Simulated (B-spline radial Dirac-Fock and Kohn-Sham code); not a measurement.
Model: independent-particle rates on relativistic LDA orbitals of the hole state (multipoles up to L = 3, Coulomb Auger matrix elements, transition energies from Dirac-Fock). Program: a radial B-spline solver. Free neutral atoms.

Question: Order these holes by fluorescence yield, smallest first.
A. Br M5 (3d5/2)
B. V L3 (2p3/2)
C. Lr M5 (3d5/2)
D. La L2 (2p1/2)
E. Nd L3 (2p3/2)

Answer: A (4.78e-05), B (0.00205), C (0.0697), D (0.110), E (0.134).

Values without a named source are computed, but for edge energies of neutral atoms, which are taken from tables.
